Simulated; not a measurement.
The numbers below are computed, except where a source is named.
Species: U49+. Configuration: [Kr] 4d7. Code: a radial shooting solver on a logarithmic mesh with Libxc functionals. Model: scalar-relativistic Kohn-Sham, PBE, spin-polarised, spherical densities, finite nucleus; open shells are filled with parallel spins first (spin-orbit coupling, left out, can overturn this in heavy ions); Fermi nuclear charge, rms radius 5.8571 fm.

Radial electron density D(r) = 4 pi r^2 rho(r):

```
   r/bohr * D(r) (the largest magnitude, 180, reaches the edge; | marks zero)
 0.001257 |        *
 0.001417 |         *
 0.001598 |           *
 0.001802 |             *
 0.002031 |               *
  0.00229 |                 *
 0.002582 |                   *
 0.002911 |                      *
 0.003283 |                         *
 0.003701 |                           *
 0.004173 |                              *
 0.004705 |                                 *
 0.005263 |                                   *
 0.005934 |                                     *
  0.00669 |                                      *
 0.007543 |                                       *
 0.008505 |                                        *
 0.009589 |                                       *
  0.01081 |                                       *
  0.01219 |                                     *
  0.01374 |                                    *
   0.0155 |                                   *
  0.01747 |                                   *
   0.0197 |                                   *
  0.02221 |                                     *
  0.02484 |                                        *
  0.02801 |                                            *
  0.03158 |                                                *
  0.03561 |                                                    *
  0.04015 |                                                      *
  0.04527 |                                                      *
  0.05104 |                                                   *
  0.05755 |                                                *
  0.06489 |                                            *
  0.07316 |                                          *
  0.08249 |                                           *
    0.093 |                                              *
   0.1049 |                                                 *
   0.1173 |                                                  *
   0.1322 |                                               *
   0.1491 |                                        *
   0.1681 |                               *
   0.1895 |                        *
   0.2137 |                    *
    0.241 |                    *
   0.2717 |                     *
   0.3063 |                     *
   0.3454 |                 *
   0.3894 |            *
   0.4391 |       *
   0.4911 |   *
   0.5537 |*
   0.6243 *
   0.7039 *
   0.7936 *
   0.8948 *
    1.009 *
```

D(r) has 4 maxima, at r = 0.00857, 0.0421, 0.115, 0.285 bohr, and minima at 0.0172, 0.0755, 0.226 bohr, inside which lie 1.83, 10.91, 29.12 electrons.

Cost: the run behind this took 0.2 s of wall time on one thread (processor not recorded).
